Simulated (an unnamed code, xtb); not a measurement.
**Relative energy of two isomers of C5H8OSi**

Structure X is `OC1=C([SiH3])CC=C1`, a singlet and structure Y is `OC1=C([SiH3])C=CC1`, a singlet. Both are isolated molecules in the gas phase, relaxed with B3LYP/def2-SVP; the shapes shown needn't be the lowest conformers.

X (Å):

```yaml
atoms:
  - { symbol: C, position_ang: [-1.0104, -0.3414, 1.7533] }
  - { symbol: C, position_ang: [-2.1315, -0.2968, 0.9649] }
  - { symbol: C, position_ang: [-2.9811, 0.8447, 1.4910] }
  - { symbol: C, position_ang: [-2.1902, 1.4008, 2.6436] }
  - { symbol: C, position_ang: [-1.0456, 0.7012, 2.7846] }
  - { symbol: O, position_ang: [0.0495, -1.1696, 1.7012] }
  - { symbol: Si, position_ang: [-2.5258, -1.4116, -0.4593] }
  - { symbol: H, position_ang: [-0.0688, -1.7994, 0.9739] }
  - { symbol: H, position_ang: [-2.6672, -0.6821, -1.7568] }
  - { symbol: H, position_ang: [-3.7779, -2.2037, -0.2583] }
  - { symbol: H, position_ang: [-1.3925, -2.3858, -0.6081] }
  - { symbol: H, position_ang: [-3.9833, 0.5099, 1.8227] }
  - { symbol: H, position_ang: [-3.1672, 1.6231, 0.7254] }
  - { symbol: H, position_ang: [-2.5156, 2.2432, 3.2561] }
  - { symbol: H, position_ang: [-0.2548, 0.8479, 3.5213] }
```

Y (Å):

```xyz
15

C    -1.4142   -0.6881    1.6606
C    -2.4193   -0.2192    0.8683
C    -2.4407    1.2476    1.0568
C    -1.4871    1.6471    1.9275
C    -0.7300    0.4339    2.4033
O    -1.0634   -1.9871    1.7770
Si   -3.5308   -1.2479   -0.2256
H    -0.3282   -2.0831    2.3956
H    -4.4960   -0.3397   -0.9147
H    -4.3104   -2.2536    0.5572
H    -2.7589   -1.9895   -1.2679
H    -3.1467    1.9071    0.5470
H    -1.2752    2.6656    2.2525
H    -0.7983    0.2920    3.4992
H     0.3485    0.4811    2.1575
```

Runs give these differences E(Y) − E(X): GFN2-xTB +10.3 kJ/mol; HF/STO-3G −1.6 kJ/mol (at GFN2-xTB geometries); r2SCAN-D4/def2-SVP +16.8 kJ/mol (at GFN2-xTB geometries).

Problem. Estimate E(Y) − E(X) at the level CCSD(T)/def2-SVP + ΔMP2/def2-TZVPP.

Solution. Calculated at CCSD(T)/def2-SVP + ΔMP2/def2-TZVPP: E(Y) − E(X) = +16.5 kJ/mol, so structure X lies lower.

How the difference moves with the method:

```
                             level        geometry  E(Y) − E(X) (kJ/mol)  departure from the last row (kJ/mol)  job, with rough time for the two
                          GFN2-xTB        GFN2-xTB                   +10.3                                  −6.2                      optimisation
                         HF/STO-3G        GFN2-xTB                    −1.6                                 −18.0              single point, 0.42 s
                r2SCAN-D4/def2-SVP        GFN2-xTB                   +16.8                                  +0.3               single point, 3.2 s
                    B3LYP/def2-SVP  B3LYP/def2-SVP                   +15.6                                  −0.9                optimisation, 35 s
                       HF/def2-SVP  B3LYP/def2-SVP                   +15.3                                  −1.1           part of the CCSD(T) run
                      MP2/def2-SVP  B3LYP/def2-SVP                   +15.4                                  −1.0           part of the CCSD(T) run
                  CCSD(T)/def2-SVP  B3LYP/def2-SVP                   +14.2                                  −2.2                      single point
CCSD(T)/def2-SVP + ΔMP2/def2-TZVPP  B3LYP/def2-SVP                   +16.5                                                      single point, 49 s
```

As drawn, both hold the same kinds of bond in the same numbers.

HF/STO-3G finds them nearly level. The largest departure from CCSD(T)/def2-SVP + ΔMP2/def2-TZVPP is that of HF/STO-3G, 18.0 kJ/mol. The last row adds to CCSD(T) the change of the MP2 difference between the two basis sets, here +2.2 kJ/mol.

With thermal terms from frequencies at re-optimised GFN2-xTB minima (ideal gas, soft modes damped towards free rotors, one conformer each, 298.15 K, 1 atm): the zero-point term adds −1.3 kJ/mol; ΔH is +15.8 and ΔG +14.1 kJ/mol.

The correlated steps freeze 11 core orbitals. Run with the unnamed code, xtb 6.7.1; the last row on 2 threads of Intel(R) Xeon(R) 6975P-C (Granite Rapids) on a shared host.
